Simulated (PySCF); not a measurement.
CH₆AlClO, neutral, multiplicity 1. Atoms are numbered in the order given.

```xyz
10

Al     1.0750     0.1468     0.3489
H      1.0718     0.5581     1.8879
H      2.2827     0.5417    -0.6111
Cl     0.0364    -1.6908    -0.0582
C     -1.6511     1.3934    -0.0963
O     -0.2627     1.3779    -0.4293
H     -1.8325     2.0083     0.7976
H     -1.9252     0.3504     0.1036
H     -2.2344     1.7661    -0.9493
H      0.0519     2.2271    -0.7626
```

The structure is a stationary point at PBE0-D3(BJ)/def2-SVP.

Calculation: PBE0/pcSseg-1 (PySCF).

GIAO shieldings, no solvent; atoms listed in one row are averaged. δ = σ(ref) − σ: ¹H against TMS (σ = 31.56 ppm); ³⁵Cl against HCl (σ = 945.9 ppm); ¹³C against TMS (σ = 186.3 ppm); ¹⁷O against H2O (σ = 334.2 ppm), references at their B3LYP-D3(BJ)/def2-TZVP geometries, non-relativistic (without spin–orbit terms, shifts of atoms bonded to Cl or Br come out too high).

```csv
nucleus,atoms,count,δ (ppm)
¹H,H2,1,4.57
¹H,H3,1,4.47
¹H,"H7, H8, H9",3,4.21
¹H,H10,1,1.96
³⁵Cl,Cl4,1,-43.1
¹³C,C5,1,54.6
¹⁷O,O6,1,19.2
```
